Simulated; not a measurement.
Nudged elastic band run: CH5AlBrFS

Input:

```yaml
crystal:
  periodic: [false, false, false]
  atoms:
    - { symbol: Al, position_ang: [-0.537707, 0.234941, 0.630165] }
    - { symbol: S, position_ang: [0.412791, 2.219602, 0.736578] }
    - { symbol: C, position_ang: [-1.068251, -0.662532, -1.01509] }
    - { symbol: F, position_ang: [-1.024521, -0.334625, 2.107188] }
    - { symbol: H, position_ang: [2.863835, -0.019767, 1.258447] }
    - { symbol: Br, position_ang: [2.336938, -1.282009, 0.912064] }
    - { symbol: H, position_ang: [0.576478, 2.375936, -0.581695] }
    - { symbol: H, position_ang: [-0.320057, -0.558478, -1.805527] }
    - { symbol: H, position_ang: [-2.005071, -0.243436, -1.397093] }
    - { symbol: H, position_ang: [-1.234336, -1.729733, -0.845141] }
basis:
  gaussian: { orbitals: def2-SVP }
hamiltonian:
  xc: hf
neb:
  order_check: false
  images: 5
  f_tol: 0.05
  max_iterations: 60
  final_atoms:
    - { symbol: Al, position_ang: [0.10110944, -0.59727434, 0.44222185] }
    - { symbol: S, position_ang: [0.80724075, 1.95210218, 0.30049331] }
    - { symbol: C, position_ang: [-1.18125279, -0.80362115, -1.01036682] }
    - { symbol: F, position_ang: [-0.43807625, -0.38838579, 2.0048068] }
    - { symbol: H, position_ang: [0.74181051, 2.15929132, 1.61929961] }
    - { symbol: Br, position_ang: [2.1730025, -1.5747003, 0.2985839] }
    - { symbol: H, position_ang: [2.13544204, 1.81256652, 0.26120342] }
    - { symbol: H, position_ang: [-0.7307907, -0.60341619, -1.98663753] }
    - { symbol: H, position_ang: [-2.03583353, -0.13143865, -0.88898806] }
    - { symbol: H, position_ang: [-1.57255297, -1.8252246, -1.04072049] }
  initial_path:
    images:
      - { positions_ang: [[-0.537707, 0.234941, 0.630165], [0.412791, 2.219602, 0.736578], [-1.068251, -0.662532, -1.01509], [-1.024521, -0.334625, 2.107188], [2.863835, -0.019767, 1.258447], [2.336938, -1.282009, 0.912064], [0.576478, 2.375936, -0.581695], [-0.320057, -0.558478, -1.805527], [-2.005071, -0.243436, -1.397093], [-1.234336, -1.729733, -0.845141]] }
      - { positions_ang: [[-0.4784073, 0.07161863, 0.66611056], [0.52908566, 2.19159032, 0.74392549], [-1.07645706, -0.67825557, -1.02089318], [-0.96241973, -0.33703178, 2.17378385], [2.51378872, 0.22701764, 1.1939295], [2.3195222, -1.25706117, 0.9020524], [0.75677111, 2.27835482, -0.56305963], [-0.33360264, -0.53102813, -1.80641129], [-2.00770397, -0.21998521, -1.3558875], [-1.26047799, -1.74532055, -0.9336542]] }
      - { positions_ang: [[-0.4191076, -0.09170375, 0.70205612], [0.64538033, 2.16357864, 0.75127298], [-1.08466312, -0.69397914, -1.02669635], [-0.90031845, -0.33943856, 2.24037969], [2.16374244, 0.47380228, 1.12941199], [2.30210639, -1.23211334, 0.89204081], [0.93706422, 2.18077363, -0.54442427], [-0.34714828, -0.50357825, -1.80729558], [-2.01033694, -0.19653442, -1.314682], [-1.28661999, -1.76090809, -1.02216741]] }
      - { positions_ang: [[-0.35980789, -0.25502612, 0.73800168], [0.76167499, 2.13556695, 0.75862047], [-1.09286918, -0.70970272, -1.03249953], [-0.83821718, -0.34184533, 2.30697554], [1.81369616, 0.72058692, 1.06489449], [2.28469059, -1.20716551, 0.88202921], [1.11735733, 2.08319245, -0.5257889], [-0.36069393, -0.47612838, -1.80817986], [-2.01296991, -0.17308363, -1.27347649], [-1.31276198, -1.77649564, -1.11068061]] }
      - { positions_ang: [[-0.20616878, -0.36910886, 0.6394084], [0.77686358, 2.07441203, 0.60591142], [-1.12233039, -0.74100886, -1.02512196], [-0.70483687, -0.35735882, 2.20625263], [1.45640095, 1.20015505, 1.2496962], [2.24746123, -1.32967711, 0.68754744], [1.4567189, 1.99298381, -0.26345813], [-0.48405952, -0.51855765, -1.86766575], [-2.02059112, -0.15920197, -1.14531368], [-1.39935898, -1.79273862, -1.08736057]] }
      - { positions_ang: [[-0.05252967, -0.4831916, 0.54081513], [0.79205216, 2.0132571, 0.45320237], [-1.15179159, -0.772315, -1.01774439], [-0.57145656, -0.3728723, 2.10552972], [1.09910573, 1.67972318, 1.4344979], [2.21023186, -1.45218871, 0.49306567], [1.79608047, 1.90277516, -0.00112736], [-0.60742511, -0.56098692, -1.92715164], [-2.02821232, -0.14532031, -1.01715087], [-1.48595597, -1.80898161, -1.06404053]] }
      - { positions_ang: [[0.10110944, -0.59727434, 0.44222185], [0.80724075, 1.95210218, 0.30049331], [-1.18125279, -0.80362115, -1.01036682], [-0.43807625, -0.38838579, 2.0048068], [0.74181051, 2.15929132, 1.61929961], [2.1730025, -1.5747003, 0.2985839], [2.13544204, 1.81256652, 0.26120342], [-0.7307907, -0.60341619, -1.98663753], [-2.03583353, -0.13143865, -0.88898806], [-1.57255297, -1.8252246, -1.04072049]] }
```

Launched with:

```bash
$ dft run input.yaml --threads 2 --pin off --max-ram 3072MiB --backend cpu --events-out ev --progress --plain --runs-dir out
```

Output, in part (warnings, iteration lines, the closing report on the highest movable image, with atoms numbered from 0):

```
NEB end point (image 0): max|allowed force component| = 1.616e-2 eV/Å (the criterion of neb.relax_end_points is 1.000e-2)
NEB end point (image 6): max|allowed force component| = 2.624e-2 eV/Å (the criterion of neb.relax_end_points is 1.000e-2)
NEB iter   1: max|band force component| = 1.538e1 eV/Å  barrier→ = 1.9851 eV  barrier← = 2.9710 eV  Δτ_max = 0.2000 Å  (237 SCF iters)
NEB iter   2: max|band force component| = 5.341e0 eV/Å  barrier→ = 0.3500 eV  barrier← = 1.3359 eV  Δτ_max = 0.1993 Å  (169 SCF iters)
NEB iter   3: max|band force component| = 2.754e0 eV/Å  barrier→ = 0.4827 eV  barrier← = 1.4686 eV  Δτ_max = 0.1966 Å  (163 SCF iters)
NEB iter   4: max|band force component| = 9.414e-1 eV/Å  barrier→ = 0.5429 eV  barrier← = 1.5288 eV  Δτ_max = 0.1938 Å  (168 SCF iters)
NEB iter   5: max|band force component| = 7.057e-1 eV/Å  barrier→ = 0.5281 eV  barrier← = 1.5139 eV  Δτ_max = 0.0997 Å  (162 SCF iters)
NEB iter   6: max|band force component| = 4.174e-1 eV/Å  barrier→ = 0.4970 eV  barrier← = 1.4829 eV  CI = image 2  Δτ_max = 0.1988 Å  (166 SCF iters)
NEB iter   7: max|band force component| = 3.663e-1 eV/Å  barrier→ = 0.4878 eV  barrier← = 1.4737 eV  CI = image 2  Δτ_max = 0.1972 Å  (163 SCF iters)
NEB iter   8: max|band force component| = 4.010e-1 eV/Å  barrier→ = 0.4909 eV  barrier← = 1.4768 eV  CI = image 2  Δτ_max = 0.0788 Å  (162 SCF iters)
NEB iter   9: max|band force component| = 1.876e-1 eV/Å  barrier→ = 0.4927 eV  barrier← = 1.4786 eV  CI = image 2  Δτ_max = 0.0491 Å  (166 SCF iters)
NEB iter  10: max|band force component| = 1.765e-1 eV/Å  barrier→ = 0.4898 eV  barrier← = 1.4757 eV  CI = image 2  Δτ_max = 0.0437 Å  (157 SCF iters)
NEB iter  11: max|band force component| = 7.505e-2 eV/Å  barrier→ = 0.4879 eV  barrier← = 1.4738 eV  CI = image 2  Δτ_max = 0.0181 Å  (155 SCF iters)
NEB iter  12: max|band force component| = 5.041e-2 eV/Å  barrier→ = 0.4869 eV  barrier← = 1.4728 eV  CI = image 2  Δτ_max = 0.0181 Å  (145 SCF iters)
NEB iter  13: max|band force component| = 3.683e-2 eV/Å  barrier→ = 0.4862 eV  barrier← = 1.4721 eV  CI = image 2  Δτ_max = 0.0000 Å  (312 SCF iters)
Total energy: -91201.17553535 eV, -3351.5813825471 hartree
Atom 0 at    -0.274154    -0.115063     0.698675 Å, force    -0.003218    -0.025325     0.003575 eV/Å
Atom 1 at     0.791640     1.952453     0.803038 Å, force     0.015443     0.003605     0.010175 eV/Å
Atom 2 at    -1.029800    -0.687552    -0.998359 Å, force    -0.028355     0.036242    -0.014353 eV/Å
Atom 3 at    -0.961183    -0.437835     2.170413 Å, force     0.010675     0.008731    -0.015436 eV/Å
Atom 4 at     1.948633     0.580077     0.930697 Å, force    -0.009260     0.004782     0.006859 eV/Å
Atom 5 at     2.168922    -1.024014     0.941092 Å, force     0.000621     0.004302    -0.000240 eV/Å
Atom 6 at     0.934309     2.136164    -0.514637 Å, force     0.000561    -0.000343     0.001672 eV/Å
Atom 7 at    -0.339339    -0.530655    -1.831384 Å, force    -0.002958    -0.008957    -0.003253 eV/Å
Atom 8 at    -1.943890    -0.125757    -1.217219 Å, force     0.007950    -0.016784    -0.004164 eV/Å
Atom 9 at    -1.295040    -1.747919    -0.982421 Å, force     0.008542    -0.006253     0.015166 eV/Å
Dipole moment:     0.151469     0.169848    -0.581533 e Å
```

The forces met the threshold. Neighbouring images differ by up to 1.3 eV, so the band resolves the path poorly. A vibrational analysis at the climbing image gives one clearly imaginary mode, 1086i cm⁻¹: a first-order saddle point. The orbitals stay closed-shell, which can raise the energy where a bond breaks towards radicals; this wasn't checked here.

Final band (atoms are numbered from 1 in the order of the input):

```tsv
image	path coordinate (Å)	energy (eV)	H5–Br6 (Å)	Al1–Br6 (Å)	S2–H5 (Å)
0	0.00	0.00	1.41	3.26	3.36
1	0.74	0.08	1.42	3.05	2.61
2	1.49	0.49	1.62	2.62	1.80
3	2.42	-0.83	2.70	2.33	1.34
4	3.35	-0.96	3.44	2.30	1.34
5	4.28	-0.98	3.79	2.30	1.34
6	5.21	-0.99	4.21	2.30	1.34
```

The run took 2.2 min on 2 threads of Arm Neoverse V2, with other jobs on the host, peak memory 0.3 GiB.
